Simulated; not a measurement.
CH$_{3}$Cl$_{3}$FNW (`C[N]=[W]([F])([Cl])([Cl])[Cl]`) at its PBE0-D4/def2-TZVP geometry, where that method's forces vanish. Charge 0, multiplicity 1. W: def2 effective core potential.

| atom | x (Å) | y (Å) | z (Å) |
| --- | --- | --- | --- |
| C1 | 0.0455 | 1.7120 | 0.5141 |
| N2 | 0.0474 | 0.3595 | 0.1119 |
| W3 | 0.0242 | -1.2680 | -0.3746 |
| F4 | 1.8193 | -1.7971 | -0.3384 |
| Cl5 | 0.3014 | -1.1541 | -2.6585 |
| Cl6 | -0.1587 | -2.4227 | 1.6102 |
| Cl7 | -2.2181 | -1.6287 | -0.7238 |
| H8 | 0.6636 | 2.3014 | -0.1689 |
| H9 | 0.4520 | 1.7969 | 1.5257 |
| H10 | -0.9765 | 2.1007 | 0.5023 |

For each bond, give half the difference of the two atoms' forces along it (eV/Å; positive pushes the atoms apart) under PBE-D4, r2SCAN-D4, B3LYP-D4, ωB97M-V in def2-TZVPP. (Estimate.)

The calculation gave: 
```json
{"bond": "C1–N2", "length (Å)": "1.411", "PBE-D4": "-0.52", "r2SCAN-D4": "-0.18", "B3LYP-D4": "0.02", "ωB97M-V": "0.78"}
{"bond": "C1–H8", "length (Å)": "1.093", "PBE-D4": "0.13", "r2SCAN-D4": "-0.03", "B3LYP-D4": "-0.07", "ωB97M-V": "-0.16"}
{"bond": "C1–H9", "length (Å)": "1.094", "PBE-D4": "0.13", "r2SCAN-D4": "-0.03", "B3LYP-D4": "-0.07", "ωB97M-V": "-0.16"}
{"bond": "C1–H10", "length (Å)": "1.093", "PBE-D4": "0.13", "r2SCAN-D4": "-0.03", "B3LYP-D4": "-0.07", "ωB97M-V": "-0.16"}
{"bond": "N2–W3", "length (Å)": "1.699", "PBE-D4": "0.93", "r2SCAN-D4": "0.47", "B3LYP-D4": "0.17", "ωB97M-V": "-0.83"}
{"bond": "W3–F4", "length (Å)": "1.872", "PBE-D4": "0.29", "r2SCAN-D4": "0.03", "B3LYP-D4": "0.18", "ωB97M-V": "-0.02"}
{"bond": "W3–Cl5", "length (Å)": "2.304", "PBE-D4": "0.06", "r2SCAN-D4": "0.04", "B3LYP-D4": "0.19", "ωB97M-V": "0.13"}
{"bond": "W3–Cl6", "length (Å)": "2.303", "PBE-D4": "0.06", "r2SCAN-D4": "0.04", "B3LYP-D4": "0.19", "ωB97M-V": "0.13"}
{"bond": "W3–Cl7", "length (Å)": "2.298", "PBE-D4": "-0.03", "r2SCAN-D4": "0.05", "B3LYP-D4": "0.19", "ωB97M-V": "0.20"}
```

B3LYP here is the variant with VWN-RPA as its local correlation; programs differ in this.

Results of the Gaussian-basis code of the program.

Wall-clock times of runs on this molecule (10 atoms): r2SCAN-D4/def2-TZVPP single point, 4.1 s; PBE0-D4/def2-TZVPP single point, 4.3 s; PBE-D4/def2-TZVPP single point, 4.7 s; B3LYP-D4/def2-TZVPP single point, 7 s; PBE0-D4/def2-TZVP relaxation, 77 s; PBE0-D4/def2-TZVP vibrational analysis, 1.9 min. They ran on one NVIDIA H100 GPU, with 2 threads of AMD EPYC 7R13. The hosts and some GPUs were shared with other jobs. The program was a development build.
